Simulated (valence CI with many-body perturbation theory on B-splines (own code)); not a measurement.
# Ac IX: electric-dipole lines

Computed by configuration interaction combined with many-body perturbation theory (CI+MBPT): three valence electrons over a frozen Dirac-Fock core [Xe] 4f14 5d10, radial functions for each j: 8 s, 8 p, 9 d, 9 f, 6 g, 3 h, 2 i, with the one-electron correlation potential Σ1 (screened to all orders), the two-electron term Σ2, the three-electron term Σ3, Breit, model QED; selected single and double excitations, second order for the rest, scaled by the run's own slope (own B-spline code, finite nucleus).

No measured spectrum was set against this ion. As an estimate, levels hold to about 250 cm⁻¹ or 0.2 % of their energy and the worst to 1 %, as in measured heavy ions of charge 2 to 7; those with d or f electrons hold less well. Core correlation moves these levels by up to 16000 cm⁻¹, and in measured spectra 5 to 20 % of such shifts remained as error; rates that hang on mixing are uncertain with them. The list stops below the first excitations out of the core.

Lines 101 to 150 of 202 in falling wavelength, among levels below 53.138 eV, chosen from the strongest by gf and those to the six lowest levels. Wavelengths and rates use the calculated energies, so an error of 600 cm⁻¹ moves a line at 78.03 nm by 0.47 % and its rate by three times that or more. Electric multipoles are in the length gauge, E1 and E2 with the static RPA response of the core. Weak lines are less certain than strong ones. Lines between different terms over intervals too small for the method are left out, as are lines whose strength nearly cancels. The highest levels of a list are the least certain.

Levels are named by their leading jj configuration (3d3/2^4 stands for four electrons in 3d with j = 3/2), which in mixed levels can hold well under half, so a name can repeat and another be missing. Letters in brackets count levels of one name in rising energy.

| λ vac (nm) | Upper | Lower | A (s⁻¹) | S (a.u.) with core polarisation | S without |
| --- | --- | --- | --- | --- | --- |
| 78.03 | (5f7/2 6s 6p1/2) J=7/2 [b] | (5f7/2 6s^2) J=7/2 | 2.46e+08 | 4.62e-01 | 6.87e-01 |
| 77.89 | (6s 6p1/2 6d3/2) J=3/2 [a] | (6s 6p3/2^2) J=5/2 | 1.54e+05 | 1.44e-04 | 5.52e-04 |
| 77.72 | (6s 6p1/2 6d3/2) J=5/2 | (6s^2 6d3/2) J=3/2 | 4.31e+08 | 5.99e-01 | 9.61e-01 |
| 75.43 | (5f7/2 6s 6p1/2) J=5/2 [a] | (5f7/2 6s^2) J=7/2 | 5.61e+08 | 7.13e-01 | 9.58e-01 |
| 75.42 | (5f7/2 6s 6p1/2) J=7/2 [b] | (5f5/2 6s^2) J=5/2 | 3.34e+08 | 5.66e-01 | 8.51e-01 |
| 74.98 | (5f7/2 6s 6p1/2) J=9/2 | (5f7/2 6s^2) J=7/2 | 4.99e+08 | 1.04e+00 | 1.57e+00 |
| 74.51 | (6s 6p1/2 6p3/2) J=5/2 | (6s^2 6p3/2) J=3/2 | 5.51e+08 | 6.75e-01 | 1.06e+00 |
| 73.83 | (6s 6p1/2 6d3/2) J=5/2 | (6s 6p3/2^2) J=5/2 | 9.82e+06 | 1.17e-02 | 2.09e-02 |
| 72.99 | (5f7/2 6s 6p1/2) J=5/2 [a] | (5f5/2 6s^2) J=5/2 | 4.85e+08 | 5.59e-01 | 8.12e-01 |
| 72.76 | (6s^2 7p1/2) J=1/2 | (6s^2 6d3/2) J=3/2 | 3.88e+09 | 1.47e+00 | 1.39e+00 |
| 72.33 | (6p1/2^2 6p3/2) J=3/2 | (6s 6p1/2 6p3/2) J=1/2 | 4.92e+08 | 3.68e-01 | 6.02e-01 |
| 72.08 | (5f5/2 6s 6p1/2) J=3/2 | (5f5/2 6s^2) J=5/2 | 9.64e+08 | 7.13e-01 | 9.78e-01 |
| 71.90 | (6s 6p1/2 6d5/2) J=5/2 | (6s^2 6d3/2) J=3/2 | 7.52e+05 | 8.28e-04 | 3.99e-03 |
| 71.38 | (6s 6p1/2^2) J=1/2 | (6s^2 6p1/2) J=1/2 | 1.20e+09 | 4.30e-01 | 6.53e-01 |
| 70.15 | (6s 6p1/2 6d3/2) J=3/2 [b] | (6s^2 6d3/2) J=3/2 | 4.39e+08 | 2.99e-01 | 4.62e-01 |
| 69.89 | (5f7/2 6s 6p1/2) J=7/2 [c] | (5f7/2 6s^2) J=7/2 | 8.26e+08 | 1.11e+00 | 1.67e+00 |
| 69.88 | (5f7/2 6s 6p1/2) J=5/2 [b] | (5f7/2 6s^2) J=7/2 | 3.28e+08 | 3.31e-01 | 5.27e-01 |
| 69.19 | (6s 6p1/2 6d3/2) J=1/2 | (6s^2 6d3/2) J=3/2 | 2.06e+09 | 6.73e-01 | 8.37e-01 |
| 69.05 | (6p1/2^2 6p3/2) J=3/2 | (6s 6p1/2 6p3/2) J=3/2 [b] | 7.37e+08 | 4.79e-01 | 7.53e-01 |
| 68.56 | (6s 6p1/2 6d5/2) J=5/2 | (6s 6p3/2^2) J=5/2 | 5.27e+07 | 5.03e-02 | 8.29e-02 |
| 67.79 | (5f7/2 6s 6p1/2) J=7/2 [c] | (5f5/2 6s^2) J=5/2 | 2.35e+08 | 2.89e-01 | 4.29e-01 |
| 67.78 | (5f7/2 6s 6p1/2) J=5/2 [b] | (5f5/2 6s^2) J=5/2 | 4.03e+08 | 3.72e-01 | 5.53e-01 |
| 66.96 | (6s 6p1/2 6d3/2) J=3/2 [b] | (6s 6p3/2^2) J=5/2 | 3.12e+08 | 1.85e-01 | 3.13e-01 |
| 66.18 | (6s 6p1/2 6p3/2) J=3/2 [b] | (6s^2 6p3/2) J=3/2 | 8.28e+08 | 4.74e-01 | 7.00e-01 |
| 63.42 | (6s 6p1/2 6p3/2) J=1/2 | (6s^2 6p3/2) J=3/2 | 1.31e+09 | 3.30e-01 | 5.01e-01 |
| 61.84 | (6p1/2^2 6p3/2) J=3/2 | (6s 6p1/2 6p3/2) J=5/2 | 3.61e+09 | 1.69e+00 | 2.58e+00 |
| 58.11 | (6s 6p1/2 6d3/2) J=3/2 [a] | (6s 6p1/2 6p3/2) J=1/2 | 4.60e+07 | 1.78e-02 | 2.26e-02 |
| 57.31 | (6p1/2^2 6p3/2) J=3/2 | (6s 6p1/2 6p3/2) J=3/2 [a] | 1.17e+09 | 4.35e-01 | 6.49e-01 |
| 55.98 | (6s 6p1/2 6d3/2) J=3/2 [a] | (6s 6p1/2 6p3/2) J=3/2 [b] | 8.68e+08 | 3.00e-01 | 4.05e-01 |
| 53.84 | (6s 6p1/2 6d3/2) J=5/2 | (6s 6p1/2 6p3/2) J=3/2 [b] | 1.33e+07 | 6.14e-03 | 7.62e-03 |
| 53.21 | (6s^2 7p1/2) J=1/2 | (6s 6p1/2 6p3/2) J=1/2 | 6.10e+07 | 9.07e-03 | 1.11e-02 |
| 51.89 | (5f5/2 6s 6p3/2) J=7/2 [a] | (5f7/2 6s^2) J=7/2 | 2.86e+08 | 1.58e-01 | 2.29e-01 |
| 51.63 | (5f7/2 6s 6p3/2) J=9/2 [a] | (5f7/2 6s^2) J=7/2 | 3.49e+06 | 2.37e-03 | 3.49e-03 |
| 51.42 | (6s^2 7p1/2) J=1/2 | (6s 6p1/2 6p3/2) J=3/2 [b] | 9.73e+08 | 1.31e-01 | 1.32e-01 |
| 51.28 | (6s 6p1/2 6d3/2) J=1/2 | (6s 6p1/2 6p3/2) J=1/2 | 5.96e+08 | 7.94e-02 | 1.03e-01 |
| 51.25 | (5f5/2 6s 6p3/2) J=5/2 [a] | (5f7/2 6s^2) J=7/2 | 5.66e+05 | 2.26e-04 | 5.78e-04 |
| 51.14 | (6s 6p1/2 6d3/2) J=3/2 [a] | (6s 6p1/2 6p3/2) J=5/2 | 6.32e+08 | 1.67e-01 | 2.35e-01 |
| 50.99 | (6s 6p1/2 6d5/2) J=5/2 | (6s 6p1/2 6p3/2) J=3/2 [b] | 4.19e+08 | 1.65e-01 | 1.83e-01 |
| 50.75 | (6s 6p1/2 6p3/2) J=3/2 [a] | (6s^2 6p1/2) J=1/2 | 5.35e+07 | 1.38e-02 | 2.05e-02 |
| 50.73 | (5f5/2 6s 6p3/2) J=7/2 [a] | (5f5/2 6s^2) J=5/2 | 1.17e+07 | 6.05e-03 | 8.95e-03 |
| 50.11 | (5f5/2 6s 6p3/2) J=5/2 [a] | (5f5/2 6s^2) J=5/2 | 4.88e+08 | 1.82e-01 | 2.63e-01 |
| 50.10 | (6s 6p1/2 6d3/2) J=3/2 [b] | (6s 6p1/2 6p3/2) J=3/2 [b] | 6.89e+08 | 1.71e-01 | 2.40e-01 |
| 49.66 | (6s 6p3/2^2) J=5/2 | (6s^2 6p3/2) J=3/2 | 3.30e+07 | 1.20e-02 | 3.53e-03 |
| 49.61 | (6s 6p1/2 6d3/2) J=1/2 | (6s 6p1/2 6p3/2) J=3/2 [b] | 7.79e+06 | 9.39e-04 | 2.26e-04 |
| 49.52 | (5f7/2 6s 6p3/2) J=7/2 [a] | (5f7/2 6s^2) J=7/2 | 7.49e+08 | 3.59e-01 | 5.17e-01 |
| 49.36 | (6s 6p1/2 6d3/2) J=5/2 | (6s 6p1/2 6p3/2) J=5/2 | 9.58e+08 | 3.41e-01 | 4.19e-01 |
| 49.27 | (5f5/2 6s 6p3/2) J=3/2 [a] | (5f5/2 6s^2) J=5/2 | 1.31e+08 | 3.09e-02 | 4.33e-02 |
| 48.62 | (5f7/2 6s 6p3/2) J=5/2 [a] | (5f7/2 6s^2) J=7/2 | 5.63e+08 | 1.92e-01 | 2.86e-01 |
| 48.45 | (5f7/2 6s 6p3/2) J=7/2 [a] | (5f5/2 6s^2) J=5/2 | 6.56e+07 | 2.95e-02 | 4.33e-02 |
| 48.04 | (6s^2 6d3/2) J=3/2 | (6s^2 6p3/2) J=3/2 | 9.56e+07 | 2.09e-02 | 1.51e-02 |

Time and hardware: the run behind this took 2.7 min of wall time on one thread of Intel Xeon at 2.3 GHz. The host was shared with other jobs.
